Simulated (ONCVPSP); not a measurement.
## xenon (Xe): ONCV pseudisation with PBEsol, fully relativistic reference atom.

xenon (Xe), optimised norm-conserving Vanderbilt (ONCV), made with ONCVPSP 4.0.1 (PBEsol, fully relativistic). Core [Kr] 4d10, reference 5s2 5p6. Waves: 5s: rc 1.70 bohr, ncon 5, nbas 8, qcut 5 1/bohr, 2 projectors, debl 1.4 Ha; 5p: rc 1.55 bohr, ncon 3, nbas 7, qcut 4.8 1/bohr, 3 projectors, debl 2.2 Ha; d scattering state at 0.23 Ha: rc 1.60 bohr, ncon 5, nbas 9, qcut 7.2 1/bohr, 2 projectors, debl 1.2 Ha. Local part: polynomial inside 1.25 bohr (lpopt 5, dvloc0 -1 Ha). Core correction: Teter function, parameters optimised by the program.

Open shells are filled in proportion to 2j + 1.

All-electron outer shells of the reference configuration (PBEsol, scalar-relativistic, ld1.x):

```
shell  level (eV)  outermost node (bohr)  outermost maximum (bohr)
   4p     -141.07                   0.36                      0.69
   4d      -59.31                   0.34                      0.75
   5s      -19.78                   0.85                      1.63
   5p       -8.24                   0.92                      1.91
```

Is a potential produced?

No. ONCVPSP 4.0.1 stopped with "ERROR pspot: first pseudo wave function has node, program will stop": the optimised pseudo-wave of the first projector has a node, so the radial equation cannot be inverted for a potential. It happened in the s channel.

Cost: the ONCVPSP run behind this lasted 0.29 s of wall time on one thread (processor not recorded).
